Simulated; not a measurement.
A set of 12 reactions (ligand exchange), with CCSD(T)/CBS values in kJ/mol:

| reaction | ΔE |
| --- | --- |
| `C=[CH][Al]([CH3])[SiH3]` + `OCS[SiH3]` → `[SiH3]OCS[SiH3]` + `C=[CH][AlH][CH3]` | -73.5 |
| `N#CBF` + `FCS` → `FBSCF` + `C#N` | -39.0 |
| `BB[SiH3]` + CH₃SH → `CSB[SiH3]` + BH₃ | -102.6 |
| `F[Si]1([SiH3])[CH2][AlH]1` + `[OH][In]([OH])[Cl]` → `[OH][In]([Cl])[O][SiH3]` + `F[SiH]1[CH2][AlH]1` | -92.7 |
| `C[NH][In]([CH3])[Cl]` + H–F → `[CH3][In]([F])[Cl]` + CH₃NH₂ | -45.8 |
| `BC/N=C/[SeH]` + `CNCN` → `BN(C)CN` + `C/N=C/[SeH]` | -156.7 |
| `C[N](C)[GeH]` + HCl → `[Cl][GeH]` + `CNC` | -22.0 |
| `O=C(O)O[SiH3]` + HBr → `[SiH3]Br` + `O=C(O)O` | -10.0 |
| `C#CS[SiH3]` + `[OH][Ge][O][SiH3]` → `[SiH3][O][Ge][O][SiH3]` + `C#CS` | -38.3 |
| `O[SiH](O)O[SiH](O)Cl` + HCl → `O[SiH](Cl)Cl` + `O[SiH](O)O` | 32.5 |
| `BC(B)=C` + `[AlH2][SH]` → `B[S][AlH2]` + `BC=C` | -67.9 |
| `O[SiH2]C[SiH](O)F` + `N[SiH2]F` → `O[SiH](F)N[SiH2]F` + `C[SiH2]O` | -47.6 |

Computed with an electronic-structure code on PBE0-D4/def2-TZVP structures; ΔE is electronic, products minus reactants. CCSD(T)/CBS is the MP2 limit (def2-TZVPP, def2-QZVPP) plus CCSD(T) − MP2 in def2-TZVPP, frozen cores. This one scheme is used for every species. Double bonds are as drawn, so ΔE can hold a change between cis and trans. DFT in def2-TZVPP. B3LYP here is the variant with VWN-RPA as its local correlation; programs differ in this. def2 core potentials past Kr. For Br, Ge, In, Se outer-core shells are correlated without core-valence functions, which leaves a few kJ/mol of doubt a bond. Scalar relativity is left out up to krypton. Each species was taken in one conformer, which may not be the lowest.

**Question.** Give the mean, mean absolute and largest difference (level minus CCSD(T)/CBS, kJ/mol) for: r2SCAN-D4, PBE0-D4, B3LYP-D4, ωB97M-V, B2PLYP, PBE, r2SCAN, B3LYP, MP2/def2-TZVPP, CCSD/def2-TZVPP, CCSD(T)/def2-TZVPP, MP2/def2-QZVPP, SCS-MP2/def2-QZVPP, MP2/CBS(def2). (Estimate.)

**Answer.** The program gave:
| level | mean | mean absolute | largest |
| --- | --- | --- | --- |
| r2SCAN-D4 | 0.1 | 6.0 | -15.6 |
| PBE0-D4 | 2.4 | 8.8 | 21.6 |
| B3LYP-D4 | -0.4 | 4.6 | -13.5 |
| ωB97M-V | -1.5 | 4.0 | -12.8 |
| B2PLYP | -2.3 | 3.7 | -13.4 |
| PBE | 3.2 | 13.4 | 31.3 |
| r2SCAN | -0.3 | 6.5 | -17.3 |
| B3LYP | -2.1 | 6.6 | -22.3 |
| MP2/def2-TZVPP | -1.3 | 4.4 | -11.9 |
| CCSD/def2-TZVPP | -0.2 | 3.4 | -5.6 |
| CCSD(T)/def2-TZVPP | 0.6 | 1.7 | 4.6 |
| MP2/def2-QZVPP | -1.8 | 4.2 | -10.7 |
| SCS-MP2/def2-QZVPP | -3.0 | 4.2 | -14.2 |
| MP2/CBS(def2) | -1.9 | 4.5 | -10.3 |

The largest T1 diagnostic in the set is 0.016, for `[OH][In]([OH])[Cl]` (customary mark 0.02).

CCSD(T)/CBS is a level of theory with its own doubt, and the functionals carry their triple-zeta basis error, so these figures describe this set and don't rank the functionals.

Wall times of runs on species here (2 to 14 atoms): PBE0-D4/def2-TZVPP single point (47 runs), 0.15 to 8.5 s each on 2 to 4 threads, plus one NVIDIA H100 GPU for 5 of the runs; B97M-V/def2-TZVPP single point (38 runs), 0.45 to 19 s each on 2 to 4 threads, plus one NVIDIA H100 GPU for 2 of the runs; MP2/def2-QZVPP single point (33 runs), 3.3 to 35 s each on 2 to 4 threads, plus one NVIDIA H100 GPU for 5 of the runs; PBE0-D4/def2-TZVP vibrational analysis (36 runs), 1.2 s to 4.5 min each on 2 to 4 threads, plus one NVIDIA H100 GPU for one of the runs. They ran on various AMD EPYC, Arm Neoverse and Intel Xeon processors (where recorded). Some hosts and some GPUs were shared, so the times are rough. The program was a development build.
